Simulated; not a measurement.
Cn, 112 electrons, occupied as [Rn] 5f12 6d10 7s2 7p2 (a chosen configuration; the ground configuration is not known). All-electron calculation, scalar-relativistic Kohn-Sham, PBE, spin-polarised, spherical densities, finite nucleus; open shells are filled with parallel spins first (spin-orbit coupling, left out, can overturn this in heavy ions); Fermi nuclear charge, rms radius 6.07 fm (estimated from 0.836 A^(1/3) + 0.57 fm). Program: a radial shooting solver on a logarithmic mesh with Libxc functionals.

Radial electron density D(r) = 4 pi r^2 rho(r):

r (bohr),D(r) (e/bohr),spin D(r)
0.001178,79.38,-0.000149
0.001393,92.00,-0.000163
0.001635,104.9,-0.000173
0.001918,118.4,-0.000176
0.002251,132.0,-0.000166
0.002663,145.8,-0.000134
0.003125,157.7,-0.0000732
0.003668,167.5,0.0000319
0.004304,174.3,0.000200
0.005091,177.3,0.000470
0.005975,175.9,0.000848
0.007011,170.6,0.00138
0.008228,162.6,0.00209
0.009733,153.8,0.00306
0.01142,148.3,0.00419
0.0134,149.0,0.00544
0.01573,158.7,0.00667
0.01846,177.2,0.00760
0.02184,202.2,0.00786
0.02562,223.9,0.00711
0.03007,234.8,0.00548
0.03529,229.8,0.00407
0.04174,210.5,0.00605
0.04899,191.2,0.0172
0.05749,186.3,0.0469
0.06746,201.4,0.108
0.0798,226.0,0.225
0.09365,233.5,0.403
0.1099,212.5,0.653
0.129,177.5,0.945
0.1526,158.5,1.20
0.179,168.9,1.22
0.2101,182.4,0.926
0.2465,167.4,0.393
0.2916,122.8,-0.00352
0.3422,85.45,0.256
0.4016,73.56,1.27
0.4713,75.48,2.61
0.5531,70.92,3.55
0.6543,55.46,3.63
0.7678,40.20,2.94
0.901,30.21,1.93
1.057,23.99,0.978
1.251,18.49,0.296
1.468,13.49,0.0477
1.723,9.201,0.130
2.021,5.931,0.378
2.391,3.556,0.622
2.806,2.112,0.720
3.293,1.234,0.670
3.864,0.7109,0.521
4.571,0.3806,0.333
5.364,0.1926,0.183
6.295,0.08618,0.0847
7.387,0.03270,0.0326
8.739,0.009337,0.00933
10.26,0.002136,0.00214
12.03,0.0003555,0.000355

D(r) has 5 maxima, at r = 0.00521, 0.0310, 0.0907, 0.213, 0.479 bohr, and minima at 0.0122, 0.0552, 0.154, 0.408 bohr, inside which lie 1.77, 10.50, 30.15, 63.02 electrons.

The run behind this took 0.5 s (wall time) on one thread (processor not recorded).
